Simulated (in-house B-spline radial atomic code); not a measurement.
Spin-orbit splittings of orbital energies (j = l + 1/2 less j = l - 1/2) and ratios of mean radii (lower j over upper j) along the 83-electron series, configuration [Xe] 4f14 5d10 5f3 6s2. Computed with an all-electron radial atomic-structure program (B-spline basis): Dirac-Hartree-Fock, average of the configuration, finite nuclei.

For ions that NIST doesn't list, the configuration is carried over from the isoelectronic series.

| ion | Z | splitting of 5f (eV) | radius ratio of 5f | splitting of 4d (eV) | radius ratio of 4d | splitting of 5p (eV) | radius ratio of 5p |
| --- | --- | --- | --- | --- | --- | --- | --- |
| Cf15+ | 98 | 2.356 | 0.98726 | 61.375 | 0.96713 | 88.437 | 0.89623 |
| Es16+ | 99 | 2.6654 | 0.98718 | 64.81 | 0.96656 | 95.228 | 0.8945 |
| Fm17+ | 100 | 2.9936 | 0.98709 | 68.393 | 0.96598 | 102.45 | 0.8927 |
| Md18+ | 101 | 3.3413 | 0.98699 | 72.128 | 0.9654 | 110.12 | 0.89081 |
| No19+ | 102 | 3.7092 | 0.98689 | 76.02 | 0.96481 | 118.26 | 0.88885 |
| Lr20+ | 103 | 4.098 | 0.98677 | 80.074 | 0.96421 | 126.91 | 0.88682 |
| Rf21+ | 104 | 4.5081 | 0.98665 | 84.294 | 0.9636 | 136.09 | 0.8847 |

**Question.** With what power of Z does the column «splitting of 5f (eV)» change over this range?

**Answer.** A fit of the logarithm of its size against log Z from Z = 98 to 104 has slope 10.90. An unscreened hydrogenic electron would give 4 at low Z; screening makes the apparent power larger near the neutral end, and relativity raises it again at high Z.

Run times: 7 timed runs behind this needed 1.2 to 2.4 s of wall time each (median 1.6 s), on one thread (processor not recorded).
